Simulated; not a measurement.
Bonds to the group Y in adamantane-like cage (HSn)3(YSn)O6. Isolated molecules, 0 K electronic values unless said otherwise. Each species was relaxed from one start; no search for lower structures was made at this level. In the def2 sets, heavy atoms carry core potentials. Strings in code marks are SMILES.

Quantity: electronic energy of isomers of C4H12O6Sn4 relative to adamantane-like cage (HSn)3(tert-butylSn)O6, in kJ/mol.

Species formed or compared: adamantane-like cage (HSn)3(n-butylSn)O6 (neutral, multiplicity 1), with this geometry (Å):

```xyz
26

Sn     0.1066    -0.5961    -0.6039
Sn     0.0117    -3.0061    -3.0498
Sn    -2.3778    -0.5559    -2.9823
Sn    -2.3599    -2.9943    -0.5809
O      1.0761    -1.8194    -1.8552
O     -1.1298     0.4380    -1.7930
O     -1.1143    -1.8110     0.4211
O     -3.3941    -1.7656    -1.7646
O     -1.1886    -4.0244    -1.8253
O     -1.2057    -1.7756    -4.0405
H      0.9539    -3.9957    -4.0621
H     -3.3692     0.4367    -3.9437
H     -3.3389    -3.9786     0.4016
C      1.3004     0.6296     0.6920
C      0.4595     1.2132     1.8319
C      1.2810     2.0414     2.8308
C      1.9093     3.3027     2.2379
H      2.1124    -0.0149     1.0637
H      1.7471     1.4036     0.0511
H     -0.3443     1.8442     1.4129
H     -0.0455     0.3945     2.3703
H      0.6203     2.3226     3.6689
H      2.0691     1.4015     3.2672
H      2.4391     3.8836     3.0089
H      2.6404     3.0674     1.4479
H      1.1411     3.9583     1.7946
```

**Question.** Predict the electronic energy of isomers of C4H12O6Sn4 relative to adamantane-like cage (HSn)3(tert-butylSn)O6 from CAM-B3LYP-D3(BJ)/def2-SVP // B3LYP-D3(BJ)/def2-SVP.

**Answer.** 5.78 kJ/mol.
